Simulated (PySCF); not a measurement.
Compound: C5H14N2Si.
Bonds: C1–C2, C2–C3, C3–N4, N4–C5, C5–C6, C6–N7, N7–Si8, N4–Si8. Hydrogens: H9, H10, H11 on C1; H12, H13 on C2; H14, H15 on C3; H16, H17 on C5; H18, H19 on C6; H20 on N7; H21, H22 on Si8.

The same species was optimised twice, with GFN2-xTB and with PBE0-D3(BJ)/def2-SVP (PySCF), and the same property calculations (PySCF, gas phase) were run on both structures.

| coordinate | GFN2-xTB | PBE0-D3(BJ)/def2-SVP | change |
| --- | --- | --- | --- |
| N4–Si8 (Å) | 1.720 | 1.745 | +0.025 |
| N7–Si8 (Å) | 1.721 | 1.736 | +0.015 |
| C6–N7 (Å) | 1.446 | 1.453 | +0.007 |
| C1–C2 (Å) | 1.524 | 1.519 | -0.005 |
| N4–C5 (Å) | 1.446 | 1.450 | +0.004 |
| C2–C3 (Å) | 1.522 | 1.520 | -0.002 |
| C5–C6 (Å) | 1.525 | 1.527 | +0.002 |
| C3–N4 (Å) | 1.438 | 1.439 | +0.001 |
| C3–N4–C5 (°) | 114.6 | 116.6 | +2.0 |
| C5–N4–Si8 (°) | 111.2 | 109.7 | -1.5 |
| C1–C2–C3 (°) | 111.7 | 113.1 | +1.4 |
| C6–N7–Si8 (°) | 111.5 | 110.6 | -0.9 |
| C3–N4–Si8 (°) | 127.2 | 126.5 | -0.7 |
| N4–Si8–N7 (°) | 92.7 | 93.2 | +0.5 |
| C2–C3–N4 (°) | 111.9 | 112.3 | +0.4 |
| C5–C6–N7 (°) | 105.6 | 106.0 | +0.4 |
| C1–C2–C3–N4 (°) | 177 | 179 | +2 |
| C2–C3–N4–C5 (°) | -174 | -174 | 0 |

Rotational constants: A = 3963, B = 948.1, C = 799.0 MHz (GFN2-xTB) against A = 3913, B = 937.1, C = 790.6 MHz (PBE0-D3(BJ)/def2-SVP). Point groups within 0.08 Å: C1 and C1.

On the GFN2-xTB structure: HOMO (eV) -6.10 [PBE0/pcSseg-1]; LUMO (eV) 0.87 [PBE0/pcSseg-1]; dipole (D) 0.71 [PBE0/pcSseg-1]; GIAO shielding of C1 (ppm) 172.4 [PBE0/pcSseg-1]; GIAO shielding of C2 (ppm) 158.5 [PBE0/pcSseg-1]; GIAO shielding of C3 (ppm) 129.9 [PBE0/pcSseg-1]; GIAO shielding of N4 (ppm) 227.4 [PBE0/pcSseg-1]; GIAO shielding of C5 (ppm) 131.1 [PBE0/pcSseg-1]; GIAO shielding of C6 (ppm) 139.4 [PBE0/pcSseg-1]; GIAO shielding of N7 (ppm) 246.0 [PBE0/pcSseg-1]; GIAO shielding of Si8 (ppm) 379.9 [PBE0/pcSseg-1].

Problem. What do these properties become on the PBE0-D3(BJ)/def2-SVP structure?

Solution. 
```tsv
property	level	on GFN2-xTB	on PBE0-D3(BJ)/def2-SVP	change
HOMO (eV)	PBE0/pcSseg-1	-6.10	-6.12	-0.02
LUMO (eV)	PBE0/pcSseg-1	0.87	0.86	-0.01
dipole (D)	PBE0/pcSseg-1	0.71	0.78	+0.07
energy, GFN2-xTB geometry as zero (kcal/mol)	PBE0/pcSseg-1	0.0	-2.1	-2.1
GIAO shielding of C1 (ppm)	PBE0/pcSseg-1	172.4	170.4	-2.0
GIAO shielding of C2 (ppm)	PBE0/pcSseg-1	158.5	156.5	-2.0
GIAO shielding of C3 (ppm)	PBE0/pcSseg-1	129.9	129.6	-0.3
GIAO shielding of N4 (ppm)	PBE0/pcSseg-1	227.4	228.0	+0.6
GIAO shielding of C5 (ppm)	PBE0/pcSseg-1	131.1	130.4	-0.7
GIAO shielding of C6 (ppm)	PBE0/pcSseg-1	139.4	137.4	-2.0
GIAO shielding of N7 (ppm)	PBE0/pcSseg-1	246.0	245.7	-0.3
GIAO shielding of Si8 (ppm)	PBE0/pcSseg-1	379.9	378.7	-1.2
```

The heavy atoms differ by 0.031 Å rms after alignment. Among bonds between heavy atoms N4–Si8 changes most (+0.025 Å). Changes are differences of the printed values. Neither structure is proved a minimum here.

Wall-clock times with 22 atoms in the input: PBE0/pcSseg-1 NMR shielding (2 runs), 27 to 38 s each; PBE0-D3(BJ)/def2-SVP geometry optimisation, 94 s. They ran on one thread of AMD EPYC 9R45 (where recorded). Each time covers all that its run computed. Some hosts were shared, so the times are rough.
